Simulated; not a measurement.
Values are calculated unless marked as measured or tabulated.
All-electron atom: the holmium ion Ho11+ in [Kr] 4d10 4f8 5s2.

Code: a radial shooting solver on a logarithmic mesh with Libxc functionals. Model: non-relativistic Kohn-Sham, LDA (Slater exchange, Perdew-Wang correlation), spin-unpolarised, spherical densities, point nucleus; relativity is left out, which matters for an element this heavy.

Energy parts (hartree):
total: -12025.6316
kinetic: 12021.1379
electron-nucleus: -28175.3052
Hartree: 4373.1265
exchange-correlation: -244.5908

Orbitals (lengths in bohr, moments of r in powers of bohr; <r^-3> diverges for s and p1/2; r(90%) holds 90 % of the orbital's charge):
orbital  occ.  eigenvalue (hartree)  r(90%)      <r^2>  <r^-3>      <r^4>
1s          2             -1909.672  0.0402  0.0006854       -  1.185e-06
2s          2             -313.3197   0.147    0.01084       -  0.0001977
2p          6             -299.2852   0.132   0.008042   10350  0.0001254
3s          2             -75.35986   0.360    0.06946       -   0.007204
3p          6             -69.01257   0.353    0.06471    2142   0.006531
3d         10             -57.14293   0.324    0.05119   370.5   0.004615
4s          2             -20.35756   0.790     0.3427       -     0.1694
4p          6             -17.81250   0.814     0.3578   487.0     0.1892
4d         10             -13.22420   0.872     0.3942   72.49     0.2457
4f          8              -7.41430    1.05     0.5103   13.30     0.5021
5s          2              -7.73609    1.65      1.531       -      3.222

The highest occupied level is 4f at -201.75 eV. The density falls to 0.001 e/bohr^3 at r = 2.27 bohr. Summed over all electrons, <r^2> = 15.03 bohr^2, which gives a Langevin (diamagnetic) susceptibility term of -11.9 x 10^-6 cm^3/mol. The electron density at the nucleus is 2.142e+05 e/bohr^3. Virial ratio -V/T = 2.00037.

Cost: the run behind this took 0.1 s of wall time on one thread (processor not recorded).
